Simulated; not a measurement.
Values are calculated unless marked as measured or tabulated.
Neutral californium inside a hard spherical wall (all orbitals vanish at R), configuration held at [Rn] 5f10 7s2 and not refilled when levels cross. Level of theory: scalar-relativistic Kohn-Sham, PBE, spin-polarised, spherical densities, point nucleus; open shells are filled with parallel spins first (spin-orbit coupling, left out, can overturn this in heavy ions) (a radial shooting solver on a logarithmic mesh with Libxc functionals). Eigenvalues in eV for spin up, with the zero of energy where the potential of the charges vanishes at infinity; a dash marks a level that is unbound or too diffuse for the functional's potential to be trusted. A positive occupied level is held by the wall or, in an anion where self-interaction has pushed it up, behind a barrier. The pressure on the wall is -dE/dV.

[
 {"R (bohr)": "free", "E (hartree)": "-32945.8284", "kinetic (hartree)": "40019.314", "e(6s)": "-57.222", "e(6p)": "-24.798", "e(5f)": "-5.031", "e(7s)": "-4.063", "e(6d, empty)": "-0.906", "e(7p, empty)": "-0.890", "pressure (GPa)": "0"},
 {"R (bohr)": "12", "E (hartree)": "-32945.8282", "kinetic (hartree)": "40019.318", "e(6s)": "-57.198", "e(6p)": "-24.774", "e(5f)": "-5.007", "e(7s)": "-4.044", "e(6d, empty)": "-0.868", "e(7p, empty)": "-0.754", "pressure (GPa)": "0.00423"},
 {"R (bohr)": "10", "E (hartree)": "-32945.8265", "kinetic (hartree)": "40019.334", "e(6s)": "-57.097", "e(6p)": "-24.674", "e(5f)": "-4.908", "e(7s)": "-3.961", "e(6d, empty)": "-0.749", "e(7p, empty)": "-0.465", "pressure (GPa)": "0.0447"},
 {"R (bohr)": "8", "E (hartree)": "-32945.8148", "kinetic (hartree)": "40019.422", "e(6s)": "-56.680", "e(6p)": "-24.264", "e(5f)": "-4.497", "e(7s)": "-3.569", "e(6d, empty)": "-0.293", "e(7p, empty)": "0.497", "pressure (GPa)": "0.481"},
 {"R (bohr)": "6", "E (hartree)": "-32945.7336", "kinetic (hartree)": "40019.860", "e(6s)": "-55.249", "e(6p)": "-22.887", "e(5f)": "-3.082", "e(7s)": "-1.762", "e(6d, empty)": "1.355", "e(7p, empty)": "4.101", "pressure (GPa)": "6.10"},
 {"R (bohr)": "5", "E (hartree)": "-32945.5641", "kinetic (hartree)": "40020.642", "e(6s)": "-53.528", "e(6p)": "-21.286", "e(5f)": "-1.349", "e(7s)": "1.186", "e(6d, empty)": "3.543", "e(7p, empty)": "9.385", "pressure (GPa)": "26.6"},
 {"R (bohr)": "4", "E (hartree)": "-32944.9805", "kinetic (hartree)": "40023.244", "e(6s)": "-49.730", "e(6p)": "-17.793", "e(5f)": "2.633", "e(7s)": "9.465", "e(6d, empty)": "8.781", "e(7p, empty)": "22.813", "pressure (GPa)": "159"},
 {"R (bohr)": "3.5", "E (hartree)": "-32944.1490", "kinetic (hartree)": "40026.919", "e(6s)": "-45.808", "e(6p)": "-14.023", "e(5f)": "6.937", "e(7s)": "19.447", "e(6d, empty)": "14.544", "e(7p, empty)": "37.622", "pressure (GPa)": "467"},
 {"R (bohr)": "3", "E (hartree)": "-32942.1575", "kinetic (hartree)": "40035.431", "e(6s)": "-38.697", "e(6p)": "-6.576", "e(5f)": "15.026", "e(7s)": "39.931", "e(6d, empty)": "25.772", "e(7p, empty)": "65.739", "pressure (GPa)": "1600"},
 {"R (bohr)": "2.5", "E (hartree)": "-32936.7663", "kinetic (hartree)": "40056.945", "e(6s)": "-24.456", "e(6p)": "10.124", "e(5f)": "31.207", "e(7s)": "85.858", "e(6d, empty)": "50.273", "e(7p, empty)": "124.10", "pressure (GPa)": "6600"},
 {"R (bohr)": "2", "E (hartree)": "-32919.7661", "kinetic (hartree)": "40119.249", "e(6s)": "10.302", "e(6p)": "54.562", "e(5f)": "66.515", "e(7s)": "200.48", "e(6d, empty)": "112.48", "e(7p, empty)": "260.66", "pressure (GPa)": "35100"}
]

Timing: 11 timed runs behind this took 0.43 to 0.51 s of wall time each (median 0.48 s), on one thread (processor not recorded).
